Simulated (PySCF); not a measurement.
Be(OH)(SeH) (BeH₂OSe), SMILES [OH][Be][SeH]. Atoms are numbered in the order given.

```xyz
5

Be     0.0052    -1.2199     0.0000
O      0.0011    -2.6056     0.0000
H      0.0006    -3.5518     0.0000
Se    -0.0429     0.8350     0.0000
H      1.4270     0.8878     0.0000
```

Coordinates come from a TPSSh-D3(BJ)/def2-TZVP optimisation. The geometry has at least one imaginary mode, so it is a saddle point at that level. Other conformers were not sampled.

Method: M06-2X/def2-TZVPD run with PySCF.

Mulliken values depend strongly on the basis, most of all with diffuse functions as here. ESP charges are fitted to the potential on shells at 1.4 to 2.0 van der Waals radii. Atomic charges (e):

```json
[
 {"atom": "Be1", "IAO": "1.50", "Mulliken": "-0.03", "ESP fit": "0.66", "meta-Löwdin": "1.34"},
 {"atom": "O2", "IAO": "-1.26", "Mulliken": "-0.20", "ESP fit": "-0.87", "meta-Löwdin": "-1.15"},
 {"atom": "H3", "IAO": "0.40", "Mulliken": "0.45", "ESP fit": "0.49", "meta-Löwdin": "0.38"},
 {"atom": "Se4", "IAO": "-0.70", "Mulliken": "-0.34", "ESP fit": "-0.37", "meta-Löwdin": "-0.64"},
 {"atom": "H5", "IAO": "0.06", "Mulliken": "0.12", "ESP fit": "0.10", "meta-Löwdin": "0.07"}
]
```
